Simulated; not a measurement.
Reactions of H$_{5}$InN$_{2}$S (`[NH2][In]([NH2])[SH]`).

Isolated molecules relaxed with PBE0-D4/def2-TZVP; ΔE leaves out vibrations. CBS: MP2 limit from def2 TZ/QZ plus the TZ coupled-cluster correction, frozen cores. This one scheme is used for every species. Functionals use def2-TZVPP. Elements past krypton have def2 core potentials. For Br, In outer-core shells are correlated without core-valence functions, which leaves a few kJ/mol of doubt a bond. Scalar relativity is left out up to krypton. One conformer a species, not always the lowest.

| reaction | PBE0-D4 (kJ/mol) | MP2/CBS(def2) (kJ/mol) | ωB97X-V (kJ/mol) |
| --- | --- | --- | --- |
| `[NH2][In]([NH2])[SH]` + HBr → `[NH2][In]([NH2])[Br]` + H₂S | -51 | -52 | -53 |
| `[NH2][In]([NH2])[SH]` + `CCCCO` → `[CH3][In]([NH2])[NH2]` + `OCCCS` | 116 | 112 | 114 |
| `[NH2][In]([NH2])[SH]` + `[SH][InH2]` → `[NH2][In]([SH])[SH]` + `[NH2][InH2]` | -4 | -5 | -4 |
| `[NH2][In]([NH2])[SH]` + H₂O → `[NH2][In]([OH])[SH]` + NH₃ | -21 | -19 | -24 |
| `[NH2][In]([NH2])[SH]` + `CCCC` → `C[CH2][In]([NH2])[SH]` + `CCN` | 57 | 66 | 62 |
| `[NH2][In]([NH2])[SH]` + `O=CCCBr` → `[NH2][In]([SH])[Br]` + `NCCC=O` | -120 | -106 | -117 |
| `[NH2][In]([NH2])[SH]` + `CNC` → `C[N](C)[In]([NH2])[NH2]` + H₂S | 100 | 87 | 94 |
| `[NH2][In]([NH2])[SH]` + `N[Si](O)(F)Cl` → `[NH2][In]([OH])[SH]` + `N[Si](N)(F)Cl` | 14 | 16 | 14 |
| `[NH2][In]([NH2])[SH]` + `C=C1C=C1Cl` → `[NH2][In]([NH2])[Cl]` + `C=C1C=C1S` | -73 | -74 | -75 |
| `[NH2][In]([NH2])[SH]` + H₂S → `[NH2][In]([SH])[SH]` + NH₃ | -92 | -87 | -84 |

**Question.** Give the CCSD(T)/CBS values in the same order. (An estimate is asked.)

**Answer.** The calculation gave: -52, 113, -4, -20, 64, -109, 87, 16, -72, -84 kJ/mol.

Largest T1 diagnostic: 0.016, for `[NH2][InH2]`.

Wall times of runs on species here (2 to 16 atoms): PBE0-D4/def2-TZVPP single point (26 runs), 0.2 to 11 s each on 2 to 4 threads, plus one NVIDIA H100 GPU for 2 of the runs; PBE0-D4/def2-TZVP vibrational analysis (23 runs), 0.8 s to 3.9 min each on 2 to 4 threads, plus one NVIDIA H100 GPU for one of the runs. They ran on various AMD EPYC, Arm Neoverse and Intel Xeon processors (where recorded). Some hosts and some GPUs were shared with other jobs. The program was a development build.
